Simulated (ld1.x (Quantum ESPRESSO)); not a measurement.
## strontium: PAW pseudisation with revPBE, scalar-relativistic reference atom.

| Property | Result |
| --- | --- |
| Element | strontium (Sr) |
| Generator | ld1.x (Quantum ESPRESSO) 7.5 |
| Type | PAW |
| Functional | revPBE |
| Relativity | scalar-relativistic |
| Frozen core | [Ar] 3d10 |
| Valence charge | 10 |
| Reference configuration | 4s2 4p6 4d0 5s1.75 5p0.25 |
| Partial waves | 4s (bound): rcut 1.95, rcutus 2.25 bohr; 5s (bound): rcut 1.95, rcutus 2.25 bohr; 4p (bound): rcut 2.25, rcutus 2.85 bohr; 5p (bound): rcut 2.25, rcutus 2.85 bohr; 4d (bound, empty): rcut 3.10, rcutus 3.80 bohr; 4d channel at 3.25 Ry: rcut 3.10, rcutus 3.80 bohr |
| Local potential | all-electron potential smoothed inside 1.75 bohr (lloc = -2) |
| Core correction | a·sin(br)/r model core, default radius (ld1.x builds one for every PAW set, though the input has nlcc=.false.) |
| Augmentation charge | PSQ, inside the norm-conserving radii |

All-electron outer shells of the reference configuration (revPBE, scalar-relativistic, ld1.x):

```csv
shell,level (eV),outermost node (bohr),outermost maximum (bohr)
3p,-256.54,0.19,0.43
3d,-128.36,–,0.38
4s,-41.26,0.59,1.19
4p,-23.18,0.61,1.33
5s,-3.66,1.65,3.72
4d,-1.48,0.65,2.06
5p,-1.43,1.96,4.83
```

What the tests gave:

| Property | Result |
| --- | --- |
| Configuration tests | test run stopped at test 3 of 7 (negative rho) |
| Lowest eigenvalue of the overlap operator | -0.66 (p channel); it is negative, so in a basis up to 400 Ry S is not positive definite and the file is unfit for use |
| Density cutoff estimated by the generator | 78 Ry |

The ghost test of this file was not conclusive. Its overlap operator is not positive definite in a basis up to 400 Ry (lowest eigenvalue p -0.66), so the file is unfit for use: the generalised eigenproblem breaks down once the basis is large enough, and its test numbers describe a broken file.

Generation and tests took about 1.4 s on one core of a shared server CPU.
